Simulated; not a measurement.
Reactions of `N[SiH](F)C[SiH3]`.

Program: an electronic-structure code. Geometries: PBE0-D4/def2-TZVP. ΔE: electronic, gas phase. CBS: MP2 limit from def2 TZ/QZ plus the TZ coupled-cluster correction, frozen cores. This one scheme is used for every species. Double bonds are as drawn, so ΔE can hold a change between cis and trans. DFT in def2-TZVPP. For Ge, Mg outer-core shells are correlated without core-valence functions, which leaves a few kJ/mol of doubt a bond. Scalar relativity is left out up to krypton. Each species was taken in one conformer, which may not be the lowest.

```tsv
reaction	CCSD(T)/CBS(def2) (kcal/mol)
`N[SiH](F)C[SiH3]` → `N[SiH2]C(F)[SiH3]`	70.6
`N[SiH](F)C[SiH3]` + `C#C/N=C/O` → `N[SiH](F)/N=C/O` + `C#CC[SiH3]`	?
`N[SiH](F)C[SiH3]` + CH₃OH → `CO[SiH](N)F` + `C[SiH3]`	-24.6
`N[SiH](F)C[SiH3]` → `CN([SiH3])[SiH2]F`	10.5
`N[SiH](F)C[SiH3]` + `OB1CN1` → `[SiH3]B1CN1` + `N[SiH](F)CO`	?
`N[SiH](F)C[SiH3]` + `[NH2][GeH2][OH]` → `[NH2][GeH2][O][SiH](N)F` + `C[SiH3]`	-31.6
`N[SiH](F)C[SiH3]` → `FCN[SiH2][SiH3]`	72.7
`N[SiH](F)C[SiH3]` + H₂O → `O[SiH](F)C[SiH3]` + NH₃	?
`N[SiH](F)C[SiH3]` + `[OH][Mg][SH]` → `O[SiH](F)C[SiH3]` + `[NH2][Mg][SH]`	5.3
`N[SiH](F)C[SiH3]` + `N[SiH2]O[Si](N)(Cl)Cl` → `N[SiH](F)[Si](N)(Cl)Cl` + `N[SiH2]OC[SiH3]`	65.4
```

Problem. Fill in the missing values. (Best estimate.)

Solution. The calculation gave: `N[SiH](F)C[SiH3]` + `C#C/N=C/O` → `N[SiH](F)/N=C/O` + `C#CC[SiH3]`: -19.5 kcal/mol; `N[SiH](F)C[SiH3]` + `OB1CN1` → `[SiH3]B1CN1` + `N[SiH](F)CO`: +52.4 kcal/mol; `N[SiH](F)C[SiH3]` + H₂O → `O[SiH](F)C[SiH3]` + NH₃: -9.3 kcal/mol.

Largest T1 diagnostic: 0.015, for `C#C/N=C/O`.

Wall-clock times of runs on species here (3 to 14 atoms): PBE0-D4/def2-TZVPP single point (23 runs), 0.2 to 5.5 s each on 2 to 4 threads, plus one NVIDIA H100 GPU for 3 of the runs; CCSD(T)/def2-TZVPP single point (23 runs), 0.3 s to 8.6 min each on 2 to 4 threads, plus one NVIDIA H100 GPU for 4 of the runs. They ran on various AMD EPYC, Arm Neoverse and Intel Xeon processors (where recorded). Some hosts and some GPUs were shared with other jobs. The program was a development build.
